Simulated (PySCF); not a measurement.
C₄H₆O₂Si, SMILES Oc1cc([SiH3])co1. Heavy atoms are numbered as in [OH:1][c:2]1[cH:3][c:4]([SiH3:5])[cH:6][o:7]1. Hydrogens are named by the atom that carries them.

Geometry: r2SCAN-D4/def2-SVP. The geometry has at least one imaginary mode, so it is a saddle point at that level. This is a generated structure with no PubChem entry under its InChIKey; it may be hypothetical. Other conformers were not sampled.

All values below come from ωB97X/def2-TZVP run with PySCF.

ESP charges are fitted to the potential on shells at 1.4 to 2.0 van der Waals radii. Atomic charges (e), one atom of each kind:

```json
[
 {"atom": "O1 (OH)", "IAO": "-0.47", "Mulliken": "-0.40", "meta-Löwdin": "-0.45", "ESP fit": "-0.58"},
 {"atom": "C2", "IAO": "0.39", "Mulliken": "0.35", "meta-Löwdin": "0.39", "ESP fit": "0.56"},
 {"atom": "C3 (CH)", "IAO": "-0.31", "Mulliken": "-0.32", "meta-Löwdin": "-0.27", "ESP fit": "-0.68"},
 {"atom": "C4", "IAO": "-0.34", "Mulliken": "-0.15", "meta-Löwdin": "-0.29", "ESP fit": "0.20"},
 {"atom": "Si5 (SiH3)", "IAO": "0.67", "Mulliken": "0.27", "meta-Löwdin": "0.52", "ESP fit": "0.12"},
 {"atom": "C6 (CH)", "IAO": "0.01", "Mulliken": "-0.05", "meta-Löwdin": "0.03", "ESP fit": "-0.30"},
 {"atom": "O7", "IAO": "-0.25", "Mulliken": "-0.23", "meta-Löwdin": "-0.24", "ESP fit": "-0.11"},
 {"atom": "H on O1", "IAO": "0.39", "Mulliken": "0.34", "meta-Löwdin": "0.36", "ESP fit": "0.45"},
 {"atom": "H on C3", "IAO": "0.15", "Mulliken": "0.15", "meta-Löwdin": "0.12", "ESP fit": "0.24"},
 {"atom": "H on Si5", "IAO": "-0.13", "Mulliken": "-0.04", "meta-Löwdin": "-0.10", "ESP fit": "-0.05"},
 {"atom": "H on C6", "IAO": "0.17", "Mulliken": "0.16", "meta-Löwdin": "0.14", "ESP fit": "0.23"}
]
```

Computed Mayer and Wiberg (Löwdin basis) orders of the bonds:
```json
[
 {"bond": "O1–C2", "Mayer": "1.18", "Wiberg": "1.76"},
 {"bond": "C2–C3", "Mayer": "1.65", "Wiberg": "1.72"},
 {"bond": "C3–C4", "Mayer": "1.19", "Wiberg": "1.33"},
 {"bond": "C4–Si5", "Mayer": "0.95", "Wiberg": "1.09"},
 {"bond": "C4–C6", "Mayer": "1.67", "Wiberg": "1.77"},
 {"bond": "C2–O7", "Mayer": "1.15", "Wiberg": "1.56"},
 {"bond": "C6–O7", "Mayer": "1.05", "Wiberg": "1.50"}
]
```
